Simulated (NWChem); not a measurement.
|  | SMILES | formula | geometry optimised at |
|---|---|---|---|
| A | [Zn]([F])[SH] | ZnHSF | PBE0/def2-SVP |
| B | [F][Ba][SH] | BaHSF | PBE0/def2-SVP |
| C | [CH3][Sb]([CH3])[Cl] | C2H6ClSb | PBE0/def2-SVP |
| D | CB(C)Cl | C2H6BCl | PBE0/def2-SVP |

Rank by vertical ionisation energy (ΔSCF), lowest first, as NWChem gives it at PBE/def2-SVP; def2 core potentials past Kr. Flexible species stand in one conformer each, which need not be the lowest.

B (8.05 eV), C (8.72 eV), A (9.83 eV), D (10.08 eV)
